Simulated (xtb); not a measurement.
Cl3In (SMILES [Cl][In]([Cl])[Cl]), singlet, from a rough starting geometry (GFN-xTB shapes and energies of metal compounds can be far from the true ones).

The xtb input:
```
$ xtb mol.xyz --gfn 2 --opt vtight --json

# file mol.xyz
4

In     0.00827036     0.01113828     0.03286983
Cl     2.27811578    -0.15974081    -0.41612838
Cl    -0.91936798    -0.96173299     1.88337501
Cl    -1.36181593     1.26667696    -1.38093883
```

What does this run give for the total energy at the end of the optimisation, dipole moment, HOMO-LUMO gap?


The total energy at the end of the optimisation is -15.0205 Eh, the dipole moment is 0.00 D and the HOMO-LUMO gap is 3.10 eV.
